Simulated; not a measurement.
Task: Coulomb parameter of the 4f shell of the terbium ion Tb3+ in the model configuration [Xe] 4f7 6s1, as a second difference U = [E(n + 0.25) + E(n - 0.25) - 2 E(n)] / (0.25)^2 with all orbitals relaxed. "Bare": the charge of the atom changes with n. "Screened": the 6s shell takes up the change at fixed total charge, which measures U(4f,4f) + U(6s,6s) - 2 U(4f,6s). Calculated with a radial shooting solver on a logarithmic mesh with Libxc functionals: scalar-relativistic Kohn-Sham, PBEsol, spin-unpolarised, spherical densities, point nucleus. Estimate both.

Result: U(bare) = 20.364 eV, U(screened by 6s) = 8.553 eV, against the Slater integral F0(4f,4f) = 32.120 eV with frozen orbitals.

Timing: 5 timed runs behind this took 0.17 to 0.26 s of wall time each (median 0.22 s), on one thread (processor not recorded).
